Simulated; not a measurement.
Trial structure: BH3N (intended: SMILES B[NH]), torsions set: H3-B1-N2-H5 = 0 deg.

```xyz
5

B     -0.4043     0.2043     0.0175
N      0.8572    -0.1311    -0.0170
H     -1.2742    -0.5906    -0.0195
H     -0.7530     1.3377     0.0849
H      1.5744    -0.8203    -0.0661
```
Charge 0, spin multiplicity 2.

The numbers are results of frozen-core CCSD(T)/def2-TZVP, unrestricted, not measurements.

After 6 energy evaluations the energy has fallen by 1.95 kcal/mol and the intended bonds are there. The end point (Cs): minimum. The set torsions now read 0°.

Final geometry:
```xyz
5

B     -0.4455     0.2187     0.0177
N      0.8339    -0.1901    -0.0203
H     -1.3078    -0.6273    -0.0204
H     -0.7195     1.3855     0.0873
H      1.6389    -0.7867    -0.0645
```

At the end point <S²> of the reference = 0.77. Bonds are judged by distance (1.2 times the sum of covalent radii, 1.32 for bridging hydrogen, 1.5 where pieces are held stiffly; atoms across a flat four-ring of two O, N, S or halogen bridges, and doubly bridged s-block atoms, are not joined).
